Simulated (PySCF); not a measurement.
**Correlation energy of Np(81+) (neptunium, charge +81)**

Starting occupation: [Ne] 3s2. Computed with PySCF 2.14 in an even-tempered Gaussian basis (17 s from 12 bohr⁻², ratio 2.6; 15 p from 15 bohr⁻², ratio 2.6; 6 d from 16 bohr⁻², ratio 2.8; 4 f from 210 bohr⁻², ratio 2.8), with X2C-1e with screened-nucleus spin-orbit coupling, Gaussian nucleus. Frozen: 1s2; 10 electrons correlated; the 50 highest virtual spinors left out.

MP2 pair energies summed by pair of shells (mhartree):

```tsv
pair	energy	share (%)
3s1/2-3s1/2	-120.18	22.3
2p1/2-2p3/2	-110.90	20.6
2p3/2-2p3/2	-103.13	19.1
2p3/2-3s1/2	-55.07	10.2
2p3/2-2s1/2	-47.67	8.8
2p1/2-2s1/2	-28.35	5.3
2p1/2-2p1/2	-27.38	5.1
2p1/2-3s1/2	-21.71	4.0
2s1/2-2s1/2	-13.67	2.5
2s1/2-3s1/2	-11.10	2.1
```

Total MP2 correlation energy: -539.16 mhartree.

The virtual space was cut to 56 spinors, which keep -469.37 of the -539.16 mhartree of MP2 correlation.

```
  level  correlation energy (mhartree)
   CCSD                        -506.03
    (T)                          -0.52
CCSD(T)                        -506.55
```

Diagnostics: T1 = 5.5e-05, largest double amplitude 0.075.

Cost of the coupled-cluster step: about 40 core-seconds, for 10 occupied and 56 virtual spinors.

Iterations:

```
Init t2, MP2 energy = -0.469366321680708
CCSD nocc = 10, nmo = 66
Init t2, MP2 energy = -0.469366321680708
Init E_corr(GCCSD) = -0.469366321680708
cycle = 1  E_corr(GCCSD) = -0.493286345793349  dE = -0.0239200241  norm(t1,t2) = 0.0166404
cycle = 2  E_corr(GCCSD) = -0.501287311925305  dE = -0.00800096613  norm(t1,t2) = 0.0062358
cycle = 3  E_corr(GCCSD) = -0.506038577235361  dE = -0.00475126531  norm(t1,t2) = 0.00235482
cycle = 4  E_corr(GCCSD) = -0.506032286659389  dE = 6.29057597e-06  norm(t1,t2) = 4.17271e-06
cycle = 5  E_corr(GCCSD) = -0.506032612185139  dE = -3.25525751e-07  norm(t1,t2) = 1.4293e-07
cycle = 6  E_corr(GCCSD) = -0.50603259646934  dE = 1.57157991e-08  norm(t1,t2) = 1.33585e-08
cycle = 7  E_corr(GCCSD) = -0.506032591850438  dE = 4.61890182e-09  norm(t1,t2) = 6.07174e-09
GCCSD converged
E(GCCSD) = -19534.65172181428  E_corr = -0.5060325918504383
```

The coupled-cluster values are those of the cut space; adding the MP2 remainder, -69.79 mhartree, estimates the full space.

At this charge the one-electron X2C treatment keeps the bare 1/r₁₂, with no two-electron picture change or Breit term. The effect here is smaller than on the frozen 1s shell.
